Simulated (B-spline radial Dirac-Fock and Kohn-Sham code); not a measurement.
Bk²⁺: non-radiative channels of the N3 vacancy

System: Bk²⁺, [Rn] 5f9.

Method: independent-particle radiative and Coulomb Auger rates from relativistic LDA hole-state orbitals, with Dirac-Fock energies. Computed with a radial B-spline solver. Kinetic energies are configuration averages from the vacuum level; the two-hole energies are estimated from single-hole states.

| transition | kinetic energy (eV) | width (meV) | share (%) |
| --- | --- | --- | --- |
| N3-N4O3 | 3.51 | 531 | 5.7 |
| N3-N5O3 | 60.34 | 1400 | 15.0 |
| N3-N4O4 | 120.6 | 198 | 2.1 |
| N3-N4O5 | 132.1 | 293 | 3.1 |
| N3-N5O4 | 176.6 | 1270 | 13.6 |
| N3-N5O5 | 189.1 | 1520 | 16.3 |
| N3-N4P3 | 242.7 | 62.9 | 0.7 |
| N3-N5P1 | 259.9 | 233 | 2.5 |
| N3-N5P2 | 285.4 | 211 | 2.3 |
| N3-N6O1 | 293.1 | 102 | 1.1 |
| N3-N5P3 | 299.3 | 187 | 2.0 |
| N3-N7O1 | 308.1 | 241 | 2.6 |
| N3-N5O6 | 313.1 | 112 | 1.2 |
| N3-N5O7 | 314.8 | 142 | 1.5 |
| N3-N7O2 | 385.6 | 183 | 2.0 |
| N3-N6O3 | 450.3 | 538 | 5.8 |
| N3-N7O3 | 465.3 | 652 | 7.0 |
| N3-N6O5 | 579.0 | 80.3 | 0.9 |
| N3-N7O5 | 594.0 | 110 | 1.2 |
| N3-O2O3 | 637.8 | 59.1 | 0.6 |
| N3-N7P3 | 704.4 | 64.1 | 0.7 |
| N3-O3O3 | 715.5 | 74.1 | 0.8 |
| N3-O3O4 | 831.3 | 91.1 | 1.0 |
| N3-O3O5 | 844.5 | 121 | 1.3 |

Coster-Kronig rates are the weakest part of this model and often come out 1.5 to 2.5 times too large. Channels within a few eV of threshold rest on estimated energies and may be closed in reality. The listed channels hold 91 % of the non-radiative rate. Summed by principal shells, of 9.33 eV in all: NNO 82.0 %, NNP 10.3 %, NOO 6.1 %, NOP 0.9 %, NNN 0.7 %.
